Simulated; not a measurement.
`[SiH3][O][SnH3]` + NH₃ → `[NH2][SnH3]` + `O[SiH3]` at 400 K and 1 bar (ligand exchange at the Sn–O bond).

Gas-phase electronic energies from the program, PBE0-D4/def2-TZVP geometries. CBS: MP2 limit from def2 TZ/QZ plus the TZ coupled-cluster correction, frozen cores. This one scheme is used for every species. Elements past krypton have def2 core potentials. For Sn outer-core shells are correlated without core-valence functions, which leaves a few kJ/mol of doubt a bond.

```json
{"species": "`[SiH3][O][SnH3]`", "CCSD(T)/CBS energy (Eh)": "-581.91447", "H − E (kJ/mol)": "160.4", "S (J/(mol·K))": "398.3"}
{"species": "NH₃", "CCSD(T)/CBS energy (Eh)": "-56.50880", "H − E (kJ/mol)": "104.2", "S (J/(mol·K))": "203.1"}
{"species": "`[NH2][SnH3]`", "CCSD(T)/CBS energy (Eh)": "-271.71442", "H − E (kJ/mol)": "141.8", "S (J/(mol·K))": "313.9"}
{"species": "`O[SiH3]`", "CCSD(T)/CBS energy (Eh)": "-366.69042", "H − E (kJ/mol)": "120.0", "S (J/(mol·K))": "276.4"}
```

H − E and S are ideal-gas, rigid-rotor, harmonic terms from PBE0-D4/def2-TZVP. 1 Eh = 2625.50 kJ/mol, R = 8.31446 J/(mol·K).

Problem. By hand: ΔE, ΔH, ΔS and ΔG.

Solution. ΔE = (-271.71442) + (-366.69042) − (-581.91447) − (-56.50880) = 0.01843 Eh = 48.4 kJ/mol. Δ(H − E) = 141.8 + 120.0 − 160.4 − 104.2 = -2.8, so ΔH = 45.6 kJ/mol. ΔS = 313.9 + 276.4 − 398.3 − 203.1 = -11.1 J/(mol·K). ΔG = 45.6 − 400 × (-11.1)/1000 = 50.0 kJ/mol.

Problem. By hand: the equilibrium constant, and the temperature at which ΔG would vanish if ΔH and ΔS stayed fixed.

Solution. log₁₀ K = −ΔG/(RT ln 10) = -6.5. ΔH and −TΔS have one sign here, so there is no such temperature.

The number of gas molecules stays the same, so ΔS is small and ΔH decides. A doubt of 5 kJ/mol in ΔE shifts log₁₀ K by 0.7 here. Modes under 60 cm⁻¹, often nearly free rotors, make the harmonic entropy too high. These are equilibria of isolated gas molecules and say nothing of rates. Largest T1 diagnostic: 0.013 (customary marks: 0.02 for closed shells, 0.045 for open ones).

Wall-clock times of runs on species here (4 to 9 atoms): PBE0-D4/def2-TZVP relaxation (4 runs), 2.4 to 27 s each; PBE0-D4/def2-TZVP vibrational analysis (4 runs), 7.5 s to 1.7 min each. They ran on 2 threads of AMD EPYC 7R13 (where recorded). Some hosts were shared, so the times are rough. The program was a development build.
